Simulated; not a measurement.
Mg(CCH)2 (C₄H₂Mg). The state is a triplet with charge 0. Geometry PBE-D4/def2-SVP, that of the neutral singlet; atoms count from 1.

```xyz
7

Mg    0.0006   -0.0044   -0.0050
C    -1.9664    0.2272   -0.4324
C    -3.1675    0.3695   -0.6888
H    -4.2203    0.4934   -0.9138
C     1.9669   -0.2319    0.4277
C     3.1675   -0.3672    0.6901
H     4.2192   -0.4866    0.9223
```

At PBE0-D4/def2-TZVP a singlet of charge 0 lies 4.64 eV below the triplet at the same geometry.

Q: Estimate the Mulliken populations from the PBE0/def2-TZVP orbitals of the program.

A: 
| atom | charge (e) | spin (α − β) |
| --- | --- | --- |
| Mg1 | 0.59 | 0.24 |
| C2 | -0.26 | -0.01 |
| C3 | -0.27 | 0.02 |
| H4 | 0.16 | 0.00 |
| C5 | -0.24 | 0.78 |
| C6 | -0.19 | 1.03 |
| H7 | 0.20 | -0.05 |
Mulliken values and Mayer orders depend strongly on the basis.

Q: Where does the spin sit?

A: Summed by element: Mg 0.24, C 1.81, H -0.05, of 2 unpaired in all. Largest on single atoms: C6 1.03, C5 0.78, Mg1 0.24.

Q: And the Mayer bond orders between bonded heavy atoms (over 0.3)?

A: Mg1–C2 0.82 (2.03 Å); Mg1–C5 0.96 (2.03 Å); C2–C3 2.62 (1.24 Å); C5–C6 1.81 (1.24 Å).
